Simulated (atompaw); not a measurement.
## Building the PAW (atompaw) potential for oxygen (O) (PBE, scalar-relativistic).

oxygen (O), PAW, made with atompaw 4.2.0.5 (PBE, scalar-relativistic). Core [He], reference 2s2 2p3 (charge +1). Waves: 2s (bound): rc 2.20 bohr; 2s channel at 0.8 Ry: rc 0.75 bohr; 2p (bound): rc 2.20 bohr; 2p channel at -1.4 Ry: rc 2.20 bohr. Local part: troulliermartins scheme with l = 2 at 0.5 Ry, radius 1.70 bohr. Core correction: smooth core density matched at 1.50 bohr. Augmentation charge: sinc compensation charge, radius 1.75 bohr; PAW radius 2.20 bohr; waves and projectors: custom rrkj gramschmidtortho.

Results:

```json
{
 "Cutoffs needed": "15 Ry and 18 Ry (the cutoffs (Ry, on a coarse ladder) from which the occupation-weighted sum of valence levels, in a spherical-Bessel basis at the reference potential, stays within 10 and 1 mRy of its value at 400 Ry)",
 "Ghost test": "no extra level below or beside the all-electron valence levels (s, p, d, f tested) (spherical-Bessel basis up to 400 Ry, 20 bohr box)",
 "Lowest eigenvalue of the overlap operator": "0.48 (p channel)",
 "Overlap eigenvalues printed by atompaw (projector basis)": "0.0665, 9.87, 22.6, 35",
 "Share of each valence orbital outside the PAW sphere": "2s 3 %, 2p 5 %"
}
```

Generation and tests took about 0.37 s on one core of a shared server CPU.
